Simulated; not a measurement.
`C[Si](C)(N)S` + `CC(=N)S` → `C/N=C(\C)S` + `C[SiH](N)S`  (substitution at a C–Si bond)

Computed with an electronic-structure code on PBE0-D4/def2-TZVP structures; ΔE is electronic, products minus reactants. CCSD(T)/CBS is the MP2 limit (def2-TZVPP, def2-QZVPP) plus CCSD(T) − MP2 in def2-TZVPP, frozen cores. DFT in def2-TZVPP. B3LYP here is the variant with VWN-RPA as its local correlation; programs differ in this. Each species was taken in one conformer, which may not be the lowest.

`C[Si](C)(N)S`:

```xyz
14

C     1.575    0.189    0.662
Si   -0.032    0.083   -0.274
C    -1.439   -0.485    0.804
N     0.156   -1.030   -1.568
S    -0.506    2.029   -1.100
H     1.824   -0.778    1.108
H     1.511    0.930    1.462
H     2.391    0.487    0.000
H    -1.213   -1.456    1.252
H    -2.361   -0.576    0.225
H    -1.626    0.230    1.610
H     0.962   -0.959   -2.170
H    -0.652   -1.321   -2.095
H    -0.590    2.658    0.084
```

`CC(=N)S`:

Z-matrix (Å, degrees):
```
C
C 1 1.494
H 1 1.093 2 110.6
H 1 1.093 2 110.6 3 -119.3
H 1 1.089 2 108.9 3 120.4
N 2 1.262 1 121.1 3 -120.4
S 2 1.781 1 116.7 3 59.5
H 6 1.019 2 112.9 1 -180.0
H 7 1.342 2 97.8 1 0.1
```

`C/N=C(\C)S`:

Z-matrix (Å, degrees):
```
C
N 1 1.445
H 1 1.097 2 112.3
H 1 1.090 2 109.1 3 119.6
H 1 1.097 2 112.1 3 -120.9
C 2 1.262 1 118.3 3 59.1
S 6 1.764 2 120.1 1 179.9
C 6 1.501 2 126.6 1 -0.0
H 7 1.343 6 94.8 2 0.0
H 8 1.089 6 112.2 2 179.8
H 8 1.093 6 110.0 2 58.8
H 8 1.093 6 109.9 2 -59.2
```

`C[SiH](N)S`:

Cartesian coordinates in Å:
```
C -1.073 0.899 0.519
Si 0.088 -0.267 -0.348
N 0.907 -1.174 0.847
S 1.634 0.721 -1.461
H -1.596 1.524 -0.208
H -1.826 0.349 1.091
H -0.526 1.554 1.201
H -0.678 -1.055 -1.357
H 0.474 -1.387 1.729
H 1.633 -1.830 0.610
H 0.964 0.667 -2.624
```

| level | ΔE (eV) |
| --- | --- |
| r2SCAN-D4 | 0.85 |
| PBE0-D4 | 0.82 |
| B3LYP-D4 | 0.80 |
| ωB97M-V | 0.83 |

**Question.** What does CCSD(T)/CBS give? (Estimate.)

**Answer.** Computed: +0.84 eV. The listed levels differ from it by 0.01, -0.02, -0.04, -0.01 eV.

Largest T1 diagnostic among the species: 0.013.

In def2-TZVPP, CCSD(T) changes the Hartree–Fock value by +0.05 eV (the triples alone add +0.00 eV) and MP2 changes it by +0.05 eV.

CCSD(T)/CBS has its own doubt, a few kJ/mol and more with outer-core shells, so smaller differences from it don't rank the levels.

Wall-clock times of runs on species here (9 to 14 atoms): PBE0-D4/def2-TZVPP single point (4 runs), 1.2 to 4.9 s each; B3LYP-D4/def2-TZVPP single point (4 runs), 1.9 to 7.5 s each; r2SCAN-D4/def2-TZVPP single point (4 runs), 1.9 to 7 s each; MP2/def2-QZVPP single point (4 runs), 8 to 38 s each; PBE0-D4/def2-TZVP relaxation (4 runs), 8 s to 2.1 min each; CCSD(T)/def2-TZVPP single point (4 runs), 23 s to 15 min each. They ran on 2 to 4 threads of various AMD EPYC and Arm Neoverse processors. The hosts were shared, and the program was a development build.
